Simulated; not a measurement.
The numbers below are computed, except where a source is named.
The erbium ion Er4+, 64 electrons, occupied as [Xe] 4f10. Level of theory: Dirac Kohn-Sham, AM05, spin-unpolarised, spherical densities, finite nucleus; open shells fill j = l - 1/2 first; Fermi nuclear charge, rms radius 5.2516 fm (a radial shooting solver on a logarithmic mesh with Libxc functionals).

Radial electron density D(r) = 4 pi r^2 rho(r):

| r (bohr) | D(r) (e/bohr) |
|---|---|
| 0.001749 | 12.87 |
| 0.002004 | 15.75 |
| 0.002314 | 19.39 |
| 0.002673 | 23.71 |
| 0.003087 | 28.78 |
| 0.003565 | 34.63 |
| 0.004117 | 41.25 |
| 0.004755 | 48.58 |
| 0.005491 | 56.46 |
| 0.006342 | 64.64 |
| 0.007324 | 72.74 |
| 0.008458 | 80.27 |
| 0.009768 | 86.68 |
| 0.01119 | 91.17 |
| 0.01292 | 93.83 |
| 0.01493 | 94.11 |
| 0.01724 | 92.19 |
| 0.01991 | 88.81 |
| 0.02299 | 85.29 |
| 0.02655 | 83.33 |
| 0.03067 | 84.55 |
| 0.03541 | 89.91 |
| 0.0409 | 99.00 |
| 0.04723 | 109.7 |
| 0.05455 | 118.5 |
| 0.063 | 121.8 |
| 0.07218 | 118.3 |
| 0.08336 | 109.0 |
| 0.09627 | 98.53 |
| 0.1112 | 93.00 |
| 0.1284 | 95.62 |
| 0.1483 | 103.7 |
| 0.1713 | 109.3 |
| 0.1978 | 104.6 |
| 0.2284 | 88.15 |
| 0.2638 | 67.32 |
| 0.3046 | 52.88 |
| 0.3518 | 50.36 |
| 0.4063 | 55.68 |
| 0.4655 | 59.47 |
| 0.5376 | 55.98 |
| 0.6209 | 45.40 |
| 0.717 | 32.95 |
| 0.8281 | 23.26 |
| 0.9564 | 17.45 |
| 1.104 | 13.98 |
| 1.276 | 11.04 |
| 1.473 | 7.903 |
| 1.701 | 4.869 |
| 1.965 | 2.506 |
| 2.269 | 1.054 |
| 2.6 | 0.3794 |
| 3.002 | 0.1010 |
| 3.467 | 0.02033 |
| 4.004 | 0.002972 |
| 4.625 | 0.0003018 |

D(r) has 4 maxima, at r = 0.0141, 0.0625, 0.174, 0.473 bohr, and minima at 0.0272, 0.114, 0.338 bohr, inside which lie 2.01, 11.13, 29.62 electrons.

The calculation behind this took 0.19 s on one thread (processor not recorded).
